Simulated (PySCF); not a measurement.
Compound: Cu(C2H4)F, C2H4CuF (singlet state).
SMILES: `[F][Cu]1<-[CH2]=[CH2]->1`

The closed-shell ground state was solved at several levels (PySCF, density fitting, gas phase, non-relativistic). Geometry: PBE0-D3(BJ)/def2-SVP; no solvent, vibrations or thermal averaging.

| level | basis functions | HOMO (eV) | LUMO (eV) | gap (eV) | dipole (D) |
| --- | --- | --- | --- | --- | --- |
| PBE/pcSseg-1 (pcSseg-2 on Cu) | 144 | -5.77 | -2.64 | 3.13 | 4.87 |
| PBE0/def2-SVPD | 129 | -7.75 | -1.97 | 5.78 | 5.94 |
| PBE/pcJ-1 (pcSseg-1 on Cu) | 166 | -5.61 | -2.58 | 3.03 | 4.91 |
| PBE0/pcSseg-1 (pcSseg-2 on Cu) | 144 | -7.50 | -1.74 | 5.76 | 5.53 |

Estimate the row for B3LYP/pcSseg-1 (pcSseg-2 on Cu), a basis of 144 functions; the other rows only guide the guess.

HOMO -7.27 eV, LUMO -1.95 eV, gap 5.32 eV, dipole 5.45 D.

Over all these levels, which gives the widest orbital gap and which the narrowest?

PBE0/def2-SVPD (global hybrid, 25 % exact exchange) has the widest, 5.78 eV, and PBE/pcJ-1 (pcSseg-1 on Cu) (GGA) the narrowest, 3.03 eV. Functional and basis both differ between the two, so the spread mixes both effects.

In the pcSseg-1 (pcSseg-2 on Cu) basis, how does the gap go with the fixed share of exact exchange?

PBE (0 %) 3.13 eV; B3LYP (20 %) 5.32 eV; PBE0 (25 %) 5.76 eV. Each rise in the share widens the gap here.

How far do the dipole and the HOMO energy spread over the levels?

The dipole runs from 4.87 to 5.94 D (mean 5.34 D) and the HOMO from -7.75 to -5.61 eV.

Wall time of the runs with 8 atoms in the input: B3LYP/pcSseg-1 Cu:pcSseg-2 NMR shielding, 11 s; PBE0/pcSseg-1 Cu:pcSseg-2 NMR shielding, 13 s; PBE/pcSseg-1 Cu:pcSseg-2 NMR shielding, 16 s; TDDFT PBE0/def2-SVPD, 16 s; PBE/pcJ-1 Cu:pcSseg-1 indirect spin-spin coupling, 22 s. They ran on one thread (processor not recorded). This isn't a like-for-like benchmark.
